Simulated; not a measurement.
C4H6BCl can be A, `C=C1B(Cl)C1C`, or B, `C#CB(C)CCl`.

Calculated with an electronic-structure code (gas phase, PBE0-D4/def2-TZVP geometries, no zero-point term in ΔE). CCSD(T)/CBS is the MP2 limit (def2-TZVPP, def2-QZVPP) plus CCSD(T) − MP2 in def2-TZVPP, frozen cores. Functionals use def2-TZVPP. B3LYP here is the variant with VWN-RPA as its local correlation; programs differ in this. One conformer a species, not always the lowest.

Problem. Which isomer does CCSD(T)/CBS put lower? Give the gap. (An estimate is asked.)

Solution. The calculation gave: A, by 3.3 kJ/mol.

Problem. Give E(B) − E(A) in kJ/mol with CCSD/def2-TZVPP, ωB97M-V, r2SCAN-D4, PBE-D4, MP2/def2-TZVPP, PBE0-D4, B3LYP. (An estimate is asked.)

Solution. The program gave: CCSD/def2-TZVPP 3.4, ωB97M-V 11.6, r2SCAN-D4 24.9, PBE-D4 33.7, MP2/def2-TZVPP 4.5, PBE0-D4 34.1, B3LYP 12.2. None reverses the order clearly.

Largest T1 diagnostic: 0.012.

In def2-TZVPP, CCSD(T) changes the Hartree–Fock value by +13.7 kJ/mol (the triples alone add +1.4 kJ/mol) and MP2 changes it by +13.5 kJ/mol.

Wall-clock times of runs on species here (12 atoms): PBE-D4/def2-TZVPP single point (2 runs), 3.2 to 3.4 s each; CCSD(T)/def2-TZVPP single point (2 runs), 4.8 to 4.9 min each. They ran on 4 threads of Arm Neoverse V1. The hosts were shared with other jobs. The program was a development build.
